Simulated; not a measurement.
Reactions of C₂H₇AlS, SMILES `[CH3][AlH][CH2]S`.

Isolated molecules relaxed with PBE0-D4/def2-TZVP; ΔE leaves out vibrations. CBS: MP2 limit from def2 TZ/QZ plus the TZ coupled-cluster correction, frozen cores. This one scheme is used for every species. Functionals use def2-TZVPP. def2 core potentials past Kr. For Ge, Se, Sn outer-core shells are correlated without core-valence functions, which leaves a few kJ/mol of doubt a bond. Scalar relativity is left out up to krypton. Each species was taken in one conformer, which may not be the lowest. Close contacts that the SMILES don't draw, and that count in the energies: S···Al 2.50 Å in `[CH3][AlH][CH2]S`.

```
                                                                     reaction  MP2/CBS(def2) (kcal/mol)  PBE-D4 (kcal/mol)  B2PLYP (kcal/mol)  CCSD/CBS(def2) (kcal/mol)  CCSD(T)/CBS(def2) (kcal/mol)
                `[CH3][AlH][CH2]S` + `BOC(C)C` → `B[O][AlH][CH2]S` + `CC(C)C`                     -36.3              -29.5              -35.1                      -36.2                         -34.7
   `[CH3][AlH][CH2]S` + `O[SiH2][SiH3]` → `[CH3][AlH][O][SiH2][SiH3]` + CH₃SH                     -35.9              -31.7              -37.3                      -37.3                         -36.0
          `[CH3][AlH][CH2]S` + `[BH2][AlH2]` → `[BH2][AlH][AlH][CH3]` + CH₃SH                       6.0                0.7                2.7                        2.3                           3.1
                    `[CH3][AlH][CH2]S` + `C[SeH]` → `[CH3][AlH][Se]C` + CH₃SH                     -26.0              -23.4              -25.5                      -26.1                         -25.5
                          `[CH3][AlH][CH2]S` + H–F → `[CH3][AlH][CH2]F` + H₂S                      24.7               20.1               17.5                       19.6                          21.2
                   `[CH3][AlH][CH2]S` + `N=C=O` → `[CH3][AlH][N]=C=O` + CH₃SH                     -32.7              -27.9              -34.2                      -34.0                         -32.3
        `[CH3][AlH][CH2]S` + `[OH][SnH2][F]` → `[CH3][AlH][SnH2][OH]` + `FCS`                      32.6               27.0               28.7                       29.0                          30.0
                       `[CH3][AlH][CH2]S` + `O=CO` → `O=COCS` + `[CH3][AlH2]`                      26.6               25.9               23.4                       24.1                          24.8
                           `[CH3][AlH][CH2]S` + `BS` → `BSCS` + `[CH3][AlH2]`                      16.3               16.7               16.0                       16.2                          16.4
`[CH3][AlH][CH2]S` + `[CH3][GeH2][O]C=O` → `[CH3][AlH][GeH2][CH3]` + `O=COCS`                      32.2               26.9               29.0                       28.7                          29.4
```

Largest T1 diagnostic: 0.018, for `N=C=O`.

Wall-clock times of runs on species here (2 to 14 atoms): PBE-D4/def2-TZVPP single point (26 runs), 0.2 to 4.3 s each on 2 to 4 threads; PBE0-D4/def2-TZVPP single point (26 runs), 0.15 to 6 s each on 2 to 4 threads; PBE0-D4/def2-TZVP relaxation (26 runs), 0.6 s to 2.5 min each on 2 to 4 threads; CCSD(T)/def2-TZVPP single point (26 runs), 0.25 s to 18 min each on 2 to 4 threads, plus one NVIDIA H100 GPU for 2 of the runs; PBE0-D4/def2-TZVP vibrational analysis (22 runs), 1.2 s to 3.6 min each on 2 to 4 threads. They ran on various AMD EPYC, Arm Neoverse and Intel Xeon processors (where recorded). Some hosts and some GPUs were shared with other jobs. The program was a development build.
